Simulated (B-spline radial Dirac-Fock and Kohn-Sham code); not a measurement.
**1s emission of Rn⁴⁺**

System: radon as Rn⁴⁺ in the configuration [Xe] 4f14 5d10 6s2 6p2.

Input file task.json (cfg lists n, l and occupation; rrms is the nuclear radius in fm):

```json
{"items": [{
  "Z": 86,
  "q": 4,
  "cfg": [[1, 0, 2], [2, 0, 2], [2, 1, 6], [3, 0, 2], [3, 1, 6], [3, 2, 10], [4, 0, 2], [4, 1, 6], [4, 2, 10], [4, 3, 14], [5, 0, 2], [5, 1, 6], [5, 2, 10], [6, 0, 2], [6, 1, 2]],
  "A": 222,
  "rrms": 5.6915,
  "do": ["binding", "quiet", "decay"],
  "holes": ["K", "L1", "L2", "L3", "M1", "M2", "M3", "M4", "M5", "N1", "N2", "N3", "N4", "N5", "N6", "N7"]
}]}
```

Run with: `python xray_run.py task.json out`

Model: one-electron (LDA, Dirac) transition rates at Dirac-Fock energies. Program: a radial B-spline solver.

```
        line  multipole  energy (eV)  width (meV)  share (%)
        K-L1         M1      80337.1         48.2     0.0698
  Kα2 (K-L2)         E1      81062.0        20400       29.6
  Kα1 (K-L3)         E1      83780.9        33700       48.8
        K-M1         M1      93909.2         15.3     0.0221
  Kβ3 (K-M2)         E1      94234.6         3760       5.45
  Kβ1 (K-M3)         E1      94855.6         7370       10.7
Kβ5'' (K-M4)         E2      95377.7          116      0.167
 Kβ5' (K-M5)         E2      95505.7          137      0.198
Kβ2'' (K-N2)         E1      97437.7          916       1.33
 Kβ2' (K-N3)         E1      97595.1         1830       2.65
        K-N4         E2      97827.5         32.1     0.0464
        K-N5         E2      97856.8         38.0     0.0550
        K-O2         E1      98231.4          199      0.288
        K-O3         E1      98264.1          393      0.568
        K-P2         E1      98392.3         11.9     0.0172
        K-P3         E1      98397.6         24.0     0.0348
```

The listed lines hold 100.0 % of the radiative rate. The radiative width is 69.1 eV in the length form and 70.7 eV in the velocity form; the two differ because the transition energies are not eigenvalue differences of the potential that gave the orbitals. Kα2/Kα1 is 0.605 and Kβ/Kα is 0.274.

Values without a named source are computed, but for edge energies of neutral atoms, which are taken from tables.
